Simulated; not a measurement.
Ideal-gas functions of `O[Si]1([SeH])CO1` at 600 K and 1 bar, from a frequency run at PBE0-D4/def2-TZVP.

Molar mass 155.09 g/mol, point group C1 (symmetry number 1), electronic degeneracy 1, moments of inertia 104.643, 327.186, 395.951 u Å². Harmonic wavenumbers (cm⁻¹, unscaled): 108, 162, 206, 227, 264, 315, 398, 653, 697, 742, 762, 820, 934, 1068, 1094, 1146, 1466, 2447, 3096, 3173, 3908.

Use S(trans) = R[1.5 ln M + 2.5 ln T − 1.1517]; rotational temperatures θ = 24.2544 K / I; S(rot) = R[ln(√π/σ · √(T³/θAθBθC)) + 1.5]; for each mode x = 1.438777 ν̃/T, S = R[x/(eˣ − 1) − ln(1 − e⁻ˣ)] and H = RT x/(eˣ − 1); 1 cm⁻¹ = 0.0119627 kJ/mol; R = 8.31446 J/(mol·K).

Q: By hand: the entropy, in J/(mol·K).

A: Translation 186.3. Rotation: θ = 0.2318, 0.0741, 0.0613 K, giving 125.5. Vibration, mode by mode: 19.57, 16.23, 14.26, 13.47, 12.25, 10.84, 9.01, 5.39, 4.95, 4.54, 4.37, 3.91, 3.16, 2.45, 2.33, 2.11, 1.15, 0.16, 0.04, 0.04, 0.01, in all 130.2. Electronic 0.0. Sum 442.0 J/(mol·K).

Q: By hand: H − E and G − E in kJ/mol, counted from the electronic energy.

A: Zero-point energy ½ × 23686 × 0.0119627 = 141.7; thermal vibration 40.1; translation, rotation and pV give 4 RT = 20.0. H − E = 201.8 kJ/mol, and G − E = 201.8 − 600 × 442.0/1000 = -63.4 kJ/mol.

Vibration gives 29 % of the entropy, 19.6 J/(mol·K) of it from the mode under 150 cm⁻¹: soft modes count most, and the harmonic formula is weakest for them. The sum counts one conformer and one mirror image; others add a mixing term.

Wall times of runs on this molecule (9 atoms): PBE0-D4/def2-TZVP relaxation, 23 s; PBE0-D4/def2-TZVP vibrational analysis, 79 s. They ran on 4 threads of Intel Xeon 6975P-C. The hosts were shared with other jobs. The program was a development build.
